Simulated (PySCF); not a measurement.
## Rn⁴²⁺: ionisation energy

Rn⁴²⁺ [Kr] 4d8 [4d3/2^4 4d5/2^4, M_J = 4] → Rn⁴³⁺ [Kr] 4d7 [4d3/2^4 4d5/2^3, M_J = 9/2], as a difference of total energies. Calculation: PySCF 2.14, in an uncontracted even-tempered set (16 s from 5.3 bohr⁻², ratio 2.8; 14 p from 6.9 bohr⁻², ratio 2.8; 9 d from 6.9 bohr⁻², ratio 2.8; 3 f from 30 bohr⁻², ratio 3); the two-component X2C-1e Hamiltonian. Correlated levels: [Ar] 3d10 frozen; the 90 highest virtual spinors dropped. "Screened" scales the spin-orbit matrix elements by Boettger's factors to mimic the two-electron term; Breit and QED terms are absent.

```tsv
method	ionisation energy (eV)
GHF (spin-free)	2172.8
GMP2 (spin-free)	2173.2
GHF (screened spin-orbit)	2157.7
GMP2 (screened spin-orbit)	2158.0
```

Breit and QED terms and the two-electron picture change are absent.

The spin-free rows relax to the high-spin LS determinant and lack the spin-orbit shift.

The labels give the starting determinants; with spin-orbit coupling the two ends relaxed to ⟨J²⟩ = 20.00, ⟨L²⟩ = 13.30, ⟨S²⟩ = 1.89 and ⟨J²⟩ = 24.75, ⟨L²⟩ = 16.22, ⟨S²⟩ = 2.61.

For comparison: 2158 ± 4 eV (theoretical estimate listed by NIST; NIST Atomic Spectra Database, ionization energies).
